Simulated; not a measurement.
Results of a calculation; reference values are marked as such.
All-electron atom: Ru3+ in [Kr] 4d5. Code: a radial shooting solver on a logarithmic mesh with Libxc functionals. Model: Dirac Kohn-Sham, exchange-only PBE, spin-unpolarised, spherical densities, finite nucleus; open shells fill j = l - 1/2 first; Fermi nuclear charge, rms radius 4.4809 fm.

Normalised radial functions P(r) = r R(r) (large component), r in bohr:

```
   r/bohr * 4d5/2, o 5s1/2 (the largest magnitude, 0.882, reaches the edge; | marks zero, & curves that meet)
 0.001323                             *o
 0.002021                             *o
 0.003113                             *o
 0.004795                             * o
 0.007327                             * o
  0.01129                             *  o
  0.01725                             *  o
  0.02657                             * o
  0.04059                             o*
  0.06253                          o  | *
  0.09631                        o    |    *
   0.1472                           o |         *
   0.2267                             |    o       *
   0.3464                             |      o  *
   0.5336                         &   |
   0.8153        *        o           |
    1.256  *                          | o
    1.935           *                 |                   o
    2.956                      *      |                  o
    4.553                            *|     o
    6.958                             *o
```

4d5/2: eigenvalue -35.927 eV, 1 radial node at r = 0.484 bohr, <r> = 1.46 bohr, 90 % of the charge inside 2.27 bohr. 5s1/2 (empty): eigenvalue -28.258 eV, 4 radial nodes at r = 0.0422, 0.169, 0.465, 1.21 bohr, <r> = 2.57 bohr, 90 % of the charge inside 3.67 bohr.

Time and hardware: the run behind this took 0.14 s (wall time) on one thread (processor not recorded).
